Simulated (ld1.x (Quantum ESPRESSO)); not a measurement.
Zr (Z = 40): what ld1.x (Quantum ESPRESSO) 7.5 does with a changed input

Command:

```bash
ld1.x < Zr.in > Zr.out
```

Input:

```
&input
   title='Zr', zed=40., rel=1, dft='PBE', iswitch=3,
   config='[Kr] 4d2 5s0 5p0',
   nld=3, rlderiv=3.80, eminld=-3.0, emaxld=5.0, deld=0.02
 /
 &inputp
   pseudotype=3, tm=.true., lloc=-1, rcloc=2.05,
   nlcc=.false.,
   which_augfun='PSQ', rmatch_augfun=3.50,
   file_pseudopw='Zr.UPF', file_wfcaegen='ae.wfc', file_wfcncgen='nc.wfc', file_beta='beta', file_chi='chi', file_wfcusgen='us.wfc'
 /
6
5S  1  0   0.00   0.00  1.65  2.20  0.0
5S  1  0   0.00   3.35  1.65  2.20  0.0
5P  2  1   0.00   0.00  2.70  3.50  0.0
5P  2  1   0.00   0.15  2.70  3.50  0.0
4D  3  2   2.00   0.00  1.25  1.65  0.0
4D  3  2   0.00  -0.85  1.25  1.65  0.0
 &test
   configts(1)='4d2 5s0 5p0'
 /
```

Output (end):

```
     Etot =   -7195.591120 Ry,   -3597.795560 Ha,  -97901.004619 eV

     Ekin =    7398.721192 Ry,    3699.360596 Ha,  100664.730040 eV
     Encl =  -17285.611708 Ry,   -8642.805854 Ha, -235182.728340 eV
     Eh   =    2918.442314 Ry,    1459.221157 Ha,   39707.430524 eV
     Exc  =    -227.142918 Ry,    -113.571459 Ha,   -3090.436844 eV

     normalization and overlap integrals

     s(1S/1S) =  1.000000  <r> =   0.0371  <r2> =    0.0019  r(max) =   0.0241
     s(2S/2S) =  1.000000  <r> =   0.1626  <r2> =    0.0312  r(max) =   0.1368
     s(2P/2P) =  1.000000  <r> =   0.1417  <r2> =    0.0245  r(max) =   0.1093
     s(3S/3S) =  1.000000  <r> =   0.4584  <r2> =    0.2410  r(max) =   0.4060
     s(3P/3P) =  1.000000  <r> =   0.4621  <r2> =    0.2488  r(max) =   0.4010
     s(4S/4S) =  1.000000  <r> =   1.2122  <r2> =    1.6658  r(max) =   1.0764
     s(4P/4P) =  1.000000  <r> =   1.3634  <r2> =    2.1296  r(max) =   1.1748
     s(3D/3D) =  1.000000  <r> =   0.4525  <r2> =    0.2477  r(max) =   0.3495
     s(4D/4D) =  1.000000  <r> =   2.0090  <r2> =    4.8103  r(max) =   1.5662
     s(5S/5S) =  1.000000  <r> =   3.1918  <r2> =   11.4278  r(max) =   2.8537
     s(5P/5P) =  1.000000  <r> =   3.8181  <r2> =   16.3627  r(max) =   3.4422

     ------------------------ End of All-electron run ------------------------

     --------------------- Generating US pseudopotential ---------------------

      Generating local potential from pseudized AE potential:
      Matching radius rcloc =   2.0500

      Local pseudo, rcloc= 2.036 Estimated cut-off energy=     5.67 Ry
      Wfc-us  5S rcutus= 2.195  Estimated cut-off energy=    24.16 Ry
      Wfc-us  5S rcutus= 2.195  Estimated cut-off energy=    13.64 Ry
      Wfc-us  5P rcutus= 3.529  Estimated cut-off energy=     6.06 Ry
      Wfc-us  5P rcutus= 3.529  Estimated cut-off energy=     8.51 Ry
      Wfc-us  4D rcutus= 1.667  Estimated cut-off energy=    40.16 Ry
      Wfc-us  4D rcutus= 1.667  Estimated cut-off energy=    41.04 Ry

     Message from routine find_qi:
     qmax not found

 %%%%%%%%%%%%%%%%%%%%%%%%%%%%%%%%%%%%%%%%%%%%%%%%%%%%%%%%%%%%%%%%%%%%%%%%%%%%%%
     Error in routine compute_q_3bess (1):
     problem with the q_i coefficients
 %%%%%%%%%%%%%%%%%%%%%%%%%%%%%%%%%%%%%%%%%%%%%%%%%%%%%%%%%%%%%%%%%%%%%%%%%%%%%%

     stopping ...
```

**Question.** This input was made by a single change from one that runs to its end. What was changed?

**Answer.** The change: augmentation radius set to 3.50 bohr. The program stops during the generation: "compute_q_3bess: problem with the q_i coefficients". Messages: qmax not found.

Timing: of two timed runs behind this (1 unconverged or failed), the shorter lasted 0.16 s of wall time and the longer 2.5 s, on one thread (processor not recorded).
